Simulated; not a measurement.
Values are calculated unless marked as measured or tabulated.
Species: Ba+. Configuration: [Xe] 6s1. Code: a radial shooting solver on a logarithmic mesh with Libxc functionals. Model: Dirac Kohn-Sham, LDA (Slater exchange, VWN5 correlation), spin-unpolarised, spherical densities, point nucleus.

Normalised radial functions P(r) = r R(r) (large component), r in bohr:

r           4d5/2    5p1/2    5p3/2
0.003537   0.0001   0.0084   0.0043
0.004117   0.0002   0.0105   0.0057
0.004793   0.0003   0.0130   0.0076
0.00558    0.0004   0.0163   0.0100
0.006496   0.0007   0.0203   0.0131
0.007623   0.0011   0.0257   0.0173
0.008874   0.0017   0.0320   0.0225
0.01033    0.0026   0.0398   0.0290
0.01203    0.0039   0.0494   0.0373
0.014      0.0059   0.0609   0.0474
0.0163     0.0089   0.0746   0.0597
0.01898    0.0134   0.0905   0.0744
0.02209    0.0199   0.1084   0.0915
0.02572    0.0293   0.1281   0.1106
0.03018    0.0435   0.1496   0.1323
0.03513    0.0627   0.1692   0.1532
0.0409     0.0891   0.1858   0.1721
0.04762    0.1247   0.1962   0.1864
0.05543    0.1713   0.1969   0.1925
0.06453    0.2305   0.1835   0.1861
0.07513    0.3027   0.1523   0.1630
0.08746    0.3865   0.1009   0.1201
0.1018     0.4775   0.0295   0.0565
0.1195     0.5718  -0.0619  -0.0293
0.1391     0.6462  -0.1536  -0.1199
0.1619     0.6882  -0.2338  -0.2045
0.1885     0.6778  -0.2831  -0.2645
0.2195     0.5963  -0.2823  -0.2801
0.2555     0.4317  -0.2190  -0.2363
0.2974     0.1839  -0.0938  -0.1296
0.3463    -0.1302   0.0751   0.0268
0.4031    -0.4757   0.2516   0.2013
0.473     -0.8195   0.3935   0.3556
0.5507    -1.0725   0.4393   0.4257
0.6411    -1.2122   0.3703   0.3883
0.7463    -1.2217   0.1885   0.2379
0.8689    -1.1132  -0.0731  -0.0005
1.011     -0.9221  -0.3604  -0.2788
1.178     -0.6947  -0.6140  -0.5392
1.371     -0.4746  -0.7857  -0.7313
1.596     -0.2922  -0.8506  -0.8240
1.873     -0.1551  -0.8060  -0.8090
2.18      -0.0746  -0.6831  -0.7077
2.538     -0.0311  -0.5206  -0.5569
2.955     -0.0111  -0.3564  -0.3944
3.44      -0.0033  -0.2181  -0.2504
4.005     -0.0008  -0.1182  -0.1414
4.662     -0.0001  -0.0560  -0.0701
5.427     0.0000  -0.0227  -0.0299
6.318     0.0000  -0.0077  -0.0107
7.414     0.0000  -0.0019  -0.0029
8.632     0.0000  -0.0004  -0.0007
10.05     0.0000  -0.0001  -0.0001
11.7      0.0000  0.0000  0.0000
13.62     0.0000  0.0000  0.0000

4d5/2: eigenvalue -94.281 eV, 1 radial node at r = 0.326 bohr, <r> = 0.805 bohr, 90 % of the charge inside 1.22 bohr. 5p1/2: eigenvalue -25.969 eV, 3 radial nodes at r = 0.107, 0.325, 0.835 bohr, <r> = 1.85 bohr, 90 % of the charge inside 2.71 bohr. 5p3/2: eigenvalue -23.834 eV, 3 radial nodes at r = 0.113, 0.338, 0.869 bohr, <r> = 1.94 bohr, 90 % of the charge inside 2.84 bohr.

The calculation behind this took 0.14 s of wall time on one thread (processor not recorded).
